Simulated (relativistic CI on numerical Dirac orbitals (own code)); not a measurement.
One change at a time: Cm XXXIII

Base calculation: Dirac-Coulomb-Breit CI, KLI orbitals optimised for each configuration, model QED (radiative potential, 1s self-energy scaled to tabulated hydrogen-like ionisation energies), unscaled Slater integrals.

Configuration list (outside the closed core [Kr] 4d10): 4f14.5s2.5p2, 4f14.5s.5p3, 4f14.5s2.5p.5d, 4f14.5p4, 4f14.5s2.5d2, 4f14.5s.5p2.5d, 4f14.5s2.5p.5f, 4f14.5p2.5d2, 4f14.5s2.5p.5g, 4f14.5s.5p2.5f, 4f12.5s2.5p4, 4f14.5s2.5f2, 4f13.5s2.5p3, 4f14.5p3.5d, 4f13.5s.5p4, 4f14.5s.5p.5d2. Levels of other configurations are missing.

Variants: (1) configuration mixing switched off; (2) one mean potential for all configurations. Shifts of the energy above 4f14.5s2.5p2 3P_0, in eV, for the lowest level and the first level of each name with at least 55 % of one term (blank where a level changes its place among those of its configuration and J or its character, or is not in the variant):

```
               Level     Base    Δ(1)    Δ(2)
   4f14.5s2.5p2 3P_0    0.000   0.000   0.000
   4f14.5s2.5p2 3P_1   89.718  +0.183  -0.019
   4f14.5s2.5p2 1D_2   92.647  +0.403  -0.019
   4f14.5s2.5p2 3P_2  184.692  +0.934  -0.038
   4f14.5s2.5p2 1S_0  191.113  +1.243  -0.039
4f14.5s2.5p.5d 3F°_2  206.984  +0.380  -0.095
   4f14.5s.5p3 3D°_3  258.148  +0.621  -0.054
   4f14.5s.5p3 3P°_0  261.610  +1.444  -0.055
   4f14.5s.5p3 1D°_2  268.361  +2.220  -0.056
4f14.5s2.5p.5d 3P°_1  308.813  +0.284  -0.089
4f14.5s2.5p.5d 3P°_0  308.865  -0.854  -0.089
4f14.5s2.5p.5d 3F°_4  317.368  +0.426  -0.092
4f14.5s2.5p.5d 3D°_3  330.772  -0.004  -0.088
4f14.5s2.5p.5d 1P°_1  332.633  +0.039  -0.087
       4f14.5p4 3P_2  343.551  +3.175  -0.050
       4f14.5p4 1S_0  348.433  +4.791  -0.082
   4f13.5s2.5p3 3D_1  355.060  -1.435  +1.352
 4f14.5s.5p2.5d 5D_0  365.963  -1.425  -0.116
 4f14.5s.5p2.5d 3G_5  389.235  -0.605  -0.112
```

At this charge energies of transitions that change n are usually good to better than 1 %, and those within a shell (Δn = 0) to a few per cent.

Ionisation energy from the two ground configurations alone: base 1138.06 eV. The NIST ASD value (theoretical) is 1140 eV.

LS names give the leading component of a level, which can be under half, so a name can repeat, a term be missing and a line seem to break the LS rules.

Cost: 3 timed runs behind this needed 1.2 to 2.1 s of wall time each, on one thread (processor not recorded).
